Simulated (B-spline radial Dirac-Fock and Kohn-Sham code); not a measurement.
**X-ray scattering factor of Tc⁴⁺**

System: the Tc⁴⁺ ion, configuration [Kr] 4d1 5s2 (an excited configuration).

Input of the calculation (task.json; shells as n, l, electrons):

```json
{"items": [{
  "Z": 43,
  "q": 4,
  "cfg": [[1, 0, 2], [2, 0, 2], [2, 1, 6], [3, 0, 2], [3, 1, 6], [3, 2, 10], [4, 0, 2], [4, 1, 6], [4, 2, 1], [5, 0, 2]],
  "A": 97,
  "rrms": 4.4112,
  "do": ["scatter"],
  "s": [0.0, 0.05, 0.1, 0.15, 0.2, 0.25, 0.3, 0.35, 0.4, 0.45, 0.5, 0.6, 0.7, 0.8, 0.9, 1.0, 1.1, 1.2, 1.4, 1.6, 1.8, 2.0, 2.5, 3.0, 3.5, 4.0, 5.0, 6.0],
  "pz": [0, 0.1, 0.2, 0.3, 0.4, 0.5, 0.6, 0.8, 1.0, 1.2, 1.4, 1.6, 1.8, 2.0, 2.5, 3.0, 4.0, 5.0, 7.0, 10.0, 15.0, 20.0, 30.0, 40.0, 60.0, 100.0],
  "hv_scatter": [1000, 8047.8, 10000, 30000, 50000, 100000, 200000, 1000000]
}]}
```

Run with: `python xray_run.py task.json out`

The computed values come from a B-spline atomic structure program: Dirac-Fock densities. f₀ is the Fourier transform of the spherical electron density, S the Waller-Hartree incoherent function, and s = sin θ/λ.

```csv
s (Å⁻¹),f₀,S
0,39.000,0.000
0.05,38.471,0.715
0.1,37.041,2.373
0.15,35.073,4.174
0.2,32.931,5.809
0.25,30.843,7.332
0.3,28.894,8.789
0.35,27.096,10.170
0.4,25.438,11.476
0.45,23.916,12.723
0.5,22.528,13.911
0.6,20.133,16.057
0.7,18.145,17.856
0.8,16.423,19.382
0.9,14.863,20.741
1,13.419,21.993
1.1,12.091,23.157
1.2,10.891,24.240
1.4,8.926,26.174
1.6,7.529,27.816
1.8,6.587,29.196
2,5.950,30.350
2.5,4.942,32.513
3,4.129,34.022
3.5,3.365,35.114
4,2.715,35.902
5,1.849,36.885
6,1.419,37.449
```

f₀ starts at the number of electrons, 39, and has fallen to half at s ≈ 0.63 Å⁻¹. The sum of ⟨r²⟩ over the electrons is 29.47 bohr².
